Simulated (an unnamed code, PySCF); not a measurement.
Reaction 2 R1 + R2 + R3 + 3 R4 → 6 P1 + P2, each structure at its B3LYP-D3(BJ)/def2-SVP stationary point, reached from a drawn start (curvature not checked).
P1: H2 (SMILES [H][H]), charge 0, multiplicity 1.
R1, H2O (SMILES O) (charge 0, multiplicity 1):
```xyz
3

O      0.0000     0.0000     0.4007
H      0.0000     0.7570    -0.2004
H      0.0000    -0.7570    -0.2004
```
R2, HCl (SMILES Cl) (charge 0, multiplicity 1):
```
atom   x (Å)   y (Å)    z (Å)
----  ------  ------  -------
Cl    0.0000  0.0000   0.6448
H     0.0000  0.0000  -0.6448
```
R3: HF (SMILES F), charge 0, multiplicity 1.
R4: SiH4 (SMILES [SiH4]), charge 0, multiplicity 1.
P2: ClFH6O2Si3 (SMILES F[Si](Cl)(O[SiH3])O[SiH3]), charge 0, multiplicity 1.

P less R. No zero-point or thermal terms. One arrangement of each flexible species, with no search for the lowest.

Programs: unnamed code (Gaussian basis) for Hartree–Fock, density functionals and correlated methods; PySCF for the D3/D4 terms. Each number belongs to the level named beside it.

Q: Give the reaction energy at the level SVWN5/def2-TZVPP.

A: -119.9 kcal/mol

Q: What is the computed reaction energy (r2SCAN-D3(BJ)/def2-TZVPP)?

A: -134.4 kcal/mol

Q: Give the reaction energy at the level HF/cc-pV(T+d)Z.

A: -122.9 kcal/mol

The unnamed code is an electronic-structure program.
